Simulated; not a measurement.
Relaxation path of [ReO(OH)4]+ (start shape: trigonal bipyramidal). Calculation: PBE0-D3(BJ)/def2-TZVP with def2 ECPs, restricted.

```xyz
10

Re    -0.0879     0.0000     0.3761
O     -0.0879     0.0000     2.3988
O     -0.0879     0.0000    -1.8713
H      0.7912     0.0000    -2.2812
O      2.1595     0.0000     0.3761
H      2.5694     0.0000     1.2552
O     -1.2116     1.9463     0.3761
H     -1.4166     2.3013    -0.5030
O     -1.2116    -1.9463     0.3761
H     -1.4166    -2.3013    -0.5030
```
Charge +1, spin multiplicity 1.

Energy above the end point at the optimiser's evaluations (trial steps that it rejected included):

```
evaluation  kcal/mol
----------  --------
1             212.87
2             102.51
3              23.48
4               3.96
5               0.93
6               0.23
7               0.03
8               0.01
9               0.01
10              0.00
11              0.00
12              0.00
13              0.00
```

Distances along the way (Å):

```tsv
evaluation	Re1–O7	Re1–O9	Re1–O5
1	2.25	2.25	2.25
3	1.91	1.91	1.96
5	1.82	1.82	1.84
8	1.82	1.82	1.86
10	1.82	1.82	1.86
13	1.82	1.82	1.86
```

Outcome: the intended bonds are there, in a shape that is distorted trigonal bipyramidal; minimum (Cs). Spin–orbit coupling is left out, which matters for heavy atoms. Another start of this set ends 4.13 kcal/mol lower at this level (square pyramidal; that end against this one: sorted bond angles differing by up to 27°; C1).
